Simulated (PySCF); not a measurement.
`Cc1ccc(C(=O)[O-])s1`, [C6H5O2S]-, charge -1

Geometry:
```
atom   x (Å)   y (Å)   z (Å)
  C1  -2.435  -0.075   0.737
  C2  -1.030  -0.065   0.235
  C3  -0.562  -0.514  -0.961
  C4   0.835  -0.346  -1.104
  C5   1.427   0.225  -0.021
  C6   2.900   0.591   0.261
  O7   3.687   0.319  -0.654
  O8   3.094   1.108   1.368
  S9   0.262   0.575   1.211
 H10  -3.096  -0.512  -0.011
 H11  -2.511  -0.657   1.656
 H12  -2.773   0.938   0.956
 H13  -1.194  -0.951  -1.720
 H14   1.395  -0.637  -1.975
```

Total charge -1.

Computed with PySCF, TDDFT CAM-B3LYP/def2-SVPD excited states, vertical, gas phase. Geometry: GFN2-xTB.

For a gas-phase anion, states above the detachment energy (about 3.5 eV, taken as minus the energy of the highest occupied orbital) lie in the continuum and depend on the basis.

Task: How strongly do the lowest singlets absorb one photon, and two photons of half the energy?

Result: δ for parallel linear polarisation; σ at the peak of a Lorentzian of half width 0.1 eV, single beam; Ω is circular over linear.
```
state  E (eV)      f  photon λ (nm)  δ (au)  σ (GM)     Ω                                    main
   S1    4.51  0.000            550    0.31    0.00  1.50                        HOMO→LUMO+1 0.83
   S2    4.60  0.000            539    0.27    0.00  1.50                      HOMO−1→LUMO+1 0.86
   S3    5.17  0.173            480    16.1    0.16  1.48  HOMO−3→LUMO+1 0.75, HOMO−2→LUMO+1 0.19
   S4    5.26  0.002            472    52.3    0.53  1.18  HOMO−2→LUMO+1 0.71, HOMO−3→LUMO+1 0.20
   S5    5.28  0.000            469    10.1    0.10  1.50      HOMO−3→LUMO 0.84, HOMO−2→LUMO 0.08
```

Among these, the strongest one-photon state is S3, the strongest two-photon state S4.

Cost: the PySCF run behind this (14 atoms in its input) took 1.9 min of wall time on 2 threads of Arm Neoverse N1. The host was shared with other jobs.
